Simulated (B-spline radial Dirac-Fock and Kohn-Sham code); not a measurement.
# Scattering functions of Am⁷⁺

System: the Am⁷⁺ ion, [Xe] 4f14 5d10 5f3 6s2 6p5.

These are calculated numbers from a radial finite-basis atomic code; the model is configuration-average Dirac-Fock orbitals. f₀ is the Fourier transform of the spherical electron density, S the Waller-Hartree incoherent function, and s = sin θ/λ. The electron scattering factor follows from the Mott-Bethe formula f_e = 0.023934 Å⁻¹·(Z − f₀)/s².

```tsv
s (Å⁻¹)	f₀	S	f_e (Å)
0	88.000	0.000	–
0.05	87.330	0.656	73.425
0.1	85.411	2.429	22.950
0.15	82.485	4.872	13.313
0.2	78.883	7.553	9.644
0.25	74.945	10.215	7.680
0.3	70.958	12.766	6.393
0.35	67.122	15.184	5.447
0.4	63.542	17.454	4.706
0.45	60.256	19.572	4.106
0.5	57.254	21.553	3.614
0.6	51.971	25.232	2.861
0.7	47.433	28.685	2.323
0.8	43.475	31.948	1.927
0.9	40.001	34.998	1.625
1	36.944	37.823	1.390
1.1	34.232	40.407	1.202
1.2	31.799	42.739	1.050
1.4	27.560	46.699	0.824
1.6	23.985	49.983	0.664
1.8	21.018	52.883	0.547
2	18.648	55.542	0.457
2.5	14.867	61.415	0.307
3	12.739	66.179	0.219
3.5	11.015	69.792	0.164
4	9.382	72.492	0.128
5	6.801	76.294	0.084
6	5.387	78.929	0.060
```

f₀ starts at the number of electrons, 88, and has fallen to half at s ≈ 0.79 Å⁻¹. The sum of ⟨r²⟩ over the electrons is 36.76 bohr². For an ion f_e diverges as s goes to zero, because of the net charge.
